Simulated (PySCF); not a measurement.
Isomers of C3H10BN. The calculation used PySCF 2.14.0, density-fitted response routines, TDDFT CAM-B3LYP/def2-SVPD, vertical, gas phase, core orbitals frozen in the response. Geometries: PBE0-D3(BJ)/def2-SVP; one conformer of each isolated species. Triplets are in the Tamm–Dancoff approximation.

A. `CCCBN`
B. `[BH3-][NH2+]C1CC1`
C. `C=C[BH2-][NH2+]C`
D. `BNCCC`

Lowest singlet levels (six at most, fewer where fewer were computed) with oscillator strengths:

1. 7.24 eV (f 0.000); 7.28 eV (f 0.017); 7.54 eV (f 0.292); 8.24 eV (f 0.007); 8.50 eV (f 0.016); 8.67 eV (f 0.056); T1 5.69 eV
2. 7.40 eV (f 0.002); 7.55 eV (f 0.041); 7.97 eV (f 0.008); 8.44 eV (f 0.192); 8.69 eV (f 0.000); 8.72 eV (f 0.000); T1 6.58 eV
3. 7.01 eV (f 0.021); 7.09 eV (f 0.017); 7.89 eV (f 0.009); 8.02 eV (f 0.003); 8.04 eV (f 0.002); 8.28 eV (f 0.058); T1 6.87 eV
4. 5.80 eV (f 0.006); 6.88 eV (f 0.290); 7.07 eV (f 0.000); 7.10 eV (f 0.034); 7.13 eV (f 0.008); 7.28 eV (f 0.028); T1 4.35 eV

Task: Match each spectrum to its molecule.

Result: 1 = D, 2 = A, 3 = B, 4 = C.
- A: S1 at 7.40 eV, HOMO→LUMO+2 (94%); Löwdin shares by element: HOMO carbon 35% or more, boron 27%, hydrogen 14% or more (atoms not listed hold the other 24%); LUMO boron 48%, hydrogen 19% or more, nitrogen 6% (atoms not listed hold the other 28%); HOMO -9.70 and LUMO 1.07 eV; point group Cs, 2 of its 6 listed states under f = 0.0005.
- B: S1 at 7.01 eV, HOMO-1→LUMO (84%), HOMO-1→LUMO+2 (10%); Löwdin shares by element: HOMO (one of a set within 0.03 eV) hydrogen 45% or more, boron 42%, nitrogen 6%; LUMO hydrogen 29% or more, boron 15%, carbon 13% or more (atoms not listed hold the other 43%); HOMO -9.11 and LUMO 0.79 eV.
- C: S1 at 5.80 eV, HOMO→LUMO (88%), HOMO→LUMO+1 (9%); Löwdin shares by element: HOMO carbon 62% or more, boron 13%, hydrogen 7% or more (atoms not listed hold the other 18%); LUMO hydrogen 27% or more, carbon 19% or more, boron 15% (atoms not listed hold the other 39%); HOMO -7.89 and LUMO 0.64 eV; point group Cs, 1 of its 6 listed states under f = 0.0005.
- D: S1 at 7.24 eV, HOMO-1→LUMO+1 (86%); Löwdin shares by element: HOMO nitrogen 50%, carbon 21% or more, boron 14% (atoms not listed hold the other 15%); LUMO boron 31%, carbon 20% or more, hydrogen 9% or more (atoms not listed hold the other 40%); HOMO -9.23 and LUMO 1.25 eV.


Run times: 4 timed runs behind this (TDDFT CAM-B3LYP/def2-SVPD; inputs of 15 atoms) took 33 s to 3.9 min of wall time each, on one thread of Arm Neoverse N1 or Arm Neoverse V2. The hosts were shared, so the times are rough.
